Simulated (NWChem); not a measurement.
|  | SMILES | formula | geometry optimised at |
|---|---|---|---|
| A | [NH3]->[CuH] | CuNH4 | PBE0/def2-SVP |
| B | [SiH3]O | SiH4O | PBE0/def2-SVP |
| C | [NH3]->[Cu][Cl] | CuNH3Cl | PBE0/def2-SVP |
| D | [TiH4] | TiH4 | PBE0/def2-SVP |

Task: Rank by static isotropic polarisability, lowest first, as NWChem gives it at PBE/def2-SVPD.

Result: B (35.0 bohr³), D (48.1 bohr³), A (50.4 bohr³), C (53.8 bohr³)
